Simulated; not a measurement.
Results of a calculation; reference values are marked as such.
Species: neutral vanadium. Configuration: [Ar] 3d1 4s2 4f2 (not the ground configuration).

Level of theory: non-relativistic Kohn-Sham, exchange-only PBE, spin-polarised, spherical densities, point nucleus; open shells are filled with parallel spins first (a radial shooting solver on a logarithmic mesh with Libxc functionals).

Energy parts (hartree):
part                   energy
total              -941.57478
kinetic             941.57478
electron-nucleus  -2215.45580
Hartree             375.38472
exchange            -43.07848

Orbitals (lengths in bohr, moments of r in powers of bohr; r(max) is where P^2 peaks):
[
 {"orbital": "1s down", "occ.": "1", "eigenvalue (hartree)": "-196.6441", "<1/r>": "22.52", "r(max)": "0.04410", "<r>": "0.06705", "<r^4>": "0.00009308"},
 {"orbital": "1s up", "occ.": "1", "eigenvalue (hartree)": "-196.6439", "<1/r>": "22.52", "r(max)": "0.04410", "<r>": "0.06705", "<r^4>": "0.00009308"},
 {"orbital": "2s up", "occ.": "1", "eigenvalue (hartree)": "-22.84140", "<1/r>": "4.732", "r(max)": "0.2582", "<r>": "0.3112", "<r^4>": "0.02292"},
 {"orbital": "2s down", "occ.": "1", "eigenvalue (hartree)": "-22.82298", "<1/r>": "4.735", "r(max)": "0.2581", "<r>": "0.3110", "<r^4>": "0.02286"},
 {"orbital": "2p up", "occ.": "3", "eigenvalue (hartree)": "-19.41379", "<1/r>": "4.674", "r(max)": "0.2092", "<r>": "0.2753", "<r^4>": "0.01783"},
 {"orbital": "2p down", "occ.": "3", "eigenvalue (hartree)": "-19.39978", "<1/r>": "4.676", "r(max)": "0.2091", "<r>": "0.2751", "<r^4>": "0.01776"},
 {"orbital": "3s up", "occ.": "1", "eigenvalue (hartree)": "-3.40482", "<1/r>": "1.507", "r(max)": "0.8171", "<r>": "0.9337", "<r^4>": "1.595"},
 {"orbital": "3s down", "occ.": "1", "eigenvalue (hartree)": "-3.35433", "<1/r>": "1.505", "r(max)": "0.8174", "<r>": "0.9350", "<r^4>": "1.608"},
 {"orbital": "3p up", "occ.": "3", "eigenvalue (hartree)": "-2.45929", "<1/r>": "1.397", "r(max)": "0.8328", "<r>": "0.9800", "<r^4>": "2.136"},
 {"orbital": "3p down", "occ.": "3", "eigenvalue (hartree)": "-2.40993", "<1/r>": "1.394", "r(max)": "0.8333", "<r>": "0.9823", "<r^4>": "2.166"},
 {"orbital": "3d up", "occ.": "1", "eigenvalue (hartree)": "-0.97755", "<1/r>": "1.134", "r(max)": "0.8239", "<r>": "1.126", "<r^4>": "5.303"},
 {"orbital": "3d down", "occ.": "0", "eigenvalue (hartree)": "-0.93128", "<1/r>": "1.126", "r(max)": "0.8266", "<r>": "1.137", "<r^4>": "5.628"},
 {"orbital": "4s up", "occ.": "1", "eigenvalue (hartree)": "-0.56314", "<1/r>": "0.5111", "r(max)": "2.302", "<r>": "2.594", "<r^4>": "87.63"},
 {"orbital": "4s down", "occ.": "1", "eigenvalue (hartree)": "-0.54746", "<1/r>": "0.5061", "r(max)": "2.322", "<r>": "2.613", "<r^4>": "89.78"},
 {"orbital": "4f up", "occ.": "2", "eigenvalue (hartree)": "-0.01892", "<1/r>": "0.1117", "r(max)": "8.902", "<r>": "10.44", "<r^4>": "26090"}
]

The highest occupied level is 4f up at -0.515 eV. The configuration is held as typed, so some empty levels lie below it. The density falls to 0.001 e/bohr^3 at r = 4.21 bohr. The electron density at the nucleus is 8198 e/bohr^3. The spin density at the nucleus is -0.0436 e/bohr^3 (1s -0.0010, 2s -0.4023, 3s 0.1888, 4s 0.1710), a Fermi contact field of -2.28 T. Virial ratio -V/T = 2.00000.

Run time: the calculation behind this took 0.23 s on one thread of Intel Xeon Platinum 8259CL. The host was shared with other jobs.
